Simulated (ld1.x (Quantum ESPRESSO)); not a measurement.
PBE PAW dataset for uranium (U), scalar-relativistic all-electron reference.

| Item | Value |
| --- | --- |
| Element | uranium |
| Generator | ld1.x (Quantum ESPRESSO) 7.5 |
| Type | PAW |
| Functional | PBE |
| Relativity | scalar-relativistic |
| Frozen core | [Xe] 4f14 5d10 |
| Valence charge | 14 |
| Reference configuration | 5f3 6s2 6p6 6d1 7s1.5 7p0 (charge +0.5) |
| Partial waves | 6s (bound): rcut 1.85, rcutus 2.25 bohr; 7s (bound): rcut 1.85, rcutus 2.25 bohr; 6p (bound): rcut 2.35, rcutus 2.70 bohr; 7p (bound, empty): rcut 2.35, rcutus 2.70 bohr; 6d (bound): rcut 3.25, rcutus 3.65 bohr; 6d channel at 0.45 Ry: rcut 3.25, rcutus 3.65 bohr; 5f (bound): rcut 0.95, rcutus 1.30 bohr; 5f channel at -0.05 Ry: rcut 0.95, rcutus 1.30 bohr |
| Local potential | all-electron potential smoothed inside 1.00 bohr (lloc = -2) |
| Core correction | a·sin(br)/r model core, default radius (ld1.x builds one for every PAW set, though the input has nlcc=.false.) |
| Augmentation charge | PSQ, inside the norm-conserving radii |

All-electron outer shells of the reference configuration (PBE, scalar-relativistic, ld1.x):

```json
{"shell": "5p", "level (eV)": "-210.11", "outermost node (bohr)": "0.41", "outermost maximum (bohr)": "0.71"}
{"shell": "5d", "level (eV)": "-101.87", "outermost node (bohr)": "0.43", "outermost maximum (bohr)": "0.80"}
{"shell": "6s", "level (eV)": "-50.76", "outermost node (bohr)": "0.78", "outermost maximum (bohr)": "1.35"}
{"shell": "6p", "level (eV)": "-26.14", "outermost node (bohr)": "0.89", "outermost maximum (bohr)": "1.61"}
{"shell": "7s", "level (eV)": "-6.68", "outermost node (bohr)": "1.75", "outermost maximum (bohr)": "3.42"}
{"shell": "5f", "level (eV)": "-6.23", "outermost node (bohr)": "0.44", "outermost maximum (bohr)": "1.05"}
{"shell": "6d", "level (eV)": "-4.99", "outermost node (bohr)": "1.07", "outermost maximum (bohr)": "2.38"}
{"shell": "7p", "level (eV)": "-3.15", "outermost node (bohr)": "2.20", "outermost maximum (bohr)": "4.67"}
```

Task: Is a potential produced?

Result: No. ld1.x (Quantum ESPRESSO) 7.5 stopped with "new_paw_hamiltonian: negative rho": the spherical valence density built from the smooth waves and the augmentation charge turned negative at some radius.

Cost: the calculation behind this lasted 0.19 s of wall time on one thread (processor not recorded).
